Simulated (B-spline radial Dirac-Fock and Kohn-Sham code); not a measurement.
**Ac³⁺: non-radiative channels of the 4p1/2 vacancy**

System: Ac³⁺ in the configuration [Xe] 4f14 5d10 6s2 6p6, inside a Watson sphere of charge -3 and radius 2.4 Å (a model of the Madelung potential; inside it an electron's potential energy is raised by 18.0 eV).

The computed values come from a radial finite-basis atomic code: a relativistic independent-particle model: LDA orbitals of the hole state, radiative multipoles to third order, Auger rates from the Coulomb interaction with a continuum orbital, Dirac-Fock energies. Kinetic energies are configuration averages from the vacuum level; the two-hole energies are estimated from single-hole states.

```
transition  kinetic energy (eV)  width (meV)  share (%)
   N2-N4N6                75.14         1470       11.1
   N2-N4N7                80.52         3380       25.5
   N2-N5N6                107.8          685        5.2
   N2-N4O1                122.3          723        5.4
   N2-N4O2                183.9          580        4.4
   N2-N5O2                218.9          476        3.6
   N2-N4O3                227.8          764        5.8
   N2-N4O4                321.9          414        3.1
   N2-N4O5                328.1          632        4.8
   N2-N7O2                556.4          596        4.5
```

Coster-Kronig rates are the weakest part of this model and often come out 1.5 to 2.5 times too large. Super-Coster-Kronig decay this fast strains the one-particle picture, and such widths tend to come out too large. The listed channels hold 73 % of the non-radiative rate. Summed by principal shells, of 13.3 eV in all: NNO 45.9 %, NNN 45.3 %, NNP 5.7 %, NOO 2.5 %, NOP 0.5 %.
